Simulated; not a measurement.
Basis sets compared for cis-[Ni(NH3)2(en)2]2+ (C4H22N6Ni²⁺). The state is a triplet with charge 2. Geometry PBE-D4/def2-SVP. The program on 2 threads of AMD EPYC 7R13 on a shared host and a share (18 GiB) of an NVIDIA H100 80GB HBM3; times are rough, and most runs start from earlier orbitals.

Cartesian coordinates in Å:
```
C 1.951 -0.608 -1.877
C 2.569 -0.942 -0.527
C -2.664 -0.820 -0.070
C -2.058 -1.436 1.183
N 0.430 2.363 -0.756
N -0.228 1.441 2.051
N 0.471 -0.544 -1.739
N 2.119 0.055 0.479
N -2.088 0.534 -0.278
N -0.576 -1.443 1.060
Ni 0.022 0.424 0.144
H 0.973 3.009 -0.162
H -0.422 2.898 -0.990
H 0.958 2.339 -1.643
H 0.664 1.690 2.507
H -0.736 0.909 2.776
H -0.739 2.337 1.999
H 0.094 -1.503 -1.779
H 0.069 -0.086 -2.571
H 2.274 -1.343 -2.644
H 2.313 0.383 -2.226
H 2.237 -1.947 -0.192
H 3.675 -0.990 -0.612
H 2.678 0.915 0.365
H 2.363 -0.282 1.422
H -2.567 1.197 0.351
H -2.333 0.863 -1.224
H -3.771 -0.804 0.007
H -2.420 -1.441 -0.958
H -2.332 -0.831 2.074
H -2.474 -2.450 1.356
H -0.296 -2.258 0.492
H -0.156 -1.630 1.983
```

Single mean-field runs in def2-TZVP are fitted with def2-universal-jkfit.

| level | functions | energy (Eh) | HOMO (eV) | LUMO (eV) | wall time |
| --- | --- | --- | --- | --- | --- |
| PBE-D4/def2-SVP | 281 | -2000.7219 | -11.82 | -9.70 | 3.5 s |
| PBE0-D4/def2-SVP | 281 | -2000.7974 | -14.18 | -7.56 | 5.5 s |

Task: Estimate the rows for PBE-D4/def2-TZVP (with forces), PBE0-D4/def2-TZVP.

Result: 
```
                         level  functions  energy (Eh)  HOMO (eV)  LUMO (eV)  wall time
PBE-D4/def2-TZVP (with forces)        487   -2001.4802     -12.05     -10.06        4 s
             PBE0-D4/def2-TZVP        487   -2001.5355     -14.29      -7.87      3.9 s
```
